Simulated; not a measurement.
Program: an electronic-structure code.

The input (input.yaml):

```yaml
accuracy: low
crystal:
  lattice:
    - [8.143253, 0.0, 0.0]
    - [0.0, 8.143253, 0.0]
    - [0.0, 0.0, 8.143253]
  atoms:
    - { symbol: Cl, position: [0.83420418, 0.13801261, 0.64996154] }
    - { symbol: Cl, position: [0.60844443, 0.01482672, 0.64730697] }
    - { symbol: Cl, position: [0.8292489, 0.66582893, 0.62455384] }
    - { symbol: Cl, position: [0.69794407, 0.65156366, 0.41400386] }
    - { symbol: Cl, position: [1.0144618, 0.13645524, 0.20738539] }
    - { symbol: Cl, position: [0.89625307, 0.13319025, -0.00783218] }
    - { symbol: Cl, position: [0.28291895, 0.7752541, 0.61164431] }
    - { symbol: Cl, position: [0.28277368, 0.79624068, 0.35590171] }
    - { symbol: Cl, position: [0.27332656, 0.77496545, 1.00174232] }
    - { symbol: Cl, position: [0.52980432, 0.77742276, 0.96811389] }
    - { symbol: Cl, position: [0.43539098, 0.26565375, 0.17221954] }
    - { symbol: Cl, position: [0.35053842, 0.26849681, -0.0621712] }
    - { symbol: Cl, position: [0.14082602, 0.40977235, 0.55623515] }
    - { symbol: Cl, position: [0.26257729, 0.20153032, 0.59736388] }
    - { symbol: Cl, position: [-0.15199861, 0.49430042, 0.07437395] }
    - { symbol: Cl, position: [-0.1347132, 0.75579849, 0.08179924] }
basis:
  ecutwfc: 420.0
kpoints:
  mp_grid: { grid: [1, 1, 1] }
hamiltonian:
  xc: pbe
scf:
  occupations: { method: fermi_dirac, width: 0.05 }
  lower_state_search: "off"
  max_iter: 60
md:
  timestep: 3.0
  n_steps: 25
  ensemble: nvt_langevin
  temperature: 1000.0
  initial_velocities: maxwell_boltzmann
  seed: 654841
  temperature_schedule: [{ n_steps: 500, end_temperature: 100.0 }]
```

Launched with:

```bash
$ dft run input.yaml --threads 1 --pin off --max-ram 3072MiB --backend cpu --events-out ev --progress --plain --runs-dir out
```

Task: What does the program answer?

Result: The input was rejected before any iteration.

```
Error: invalid value for `md.temperature_schedule`: takes 500 steps (the sum of its n_steps), more than the run's md.n_steps: 25 — raise that, or shorten the schedule
```

Cost: the PBE dynamics run behind this (16 atoms in its input) lasted 0.05 s of wall time on one thread of AMD EPYC 9R45 (Zen 5), with a peak memory of 0.1 GiB. The host was shared, so the time is rough. The program was a development build.
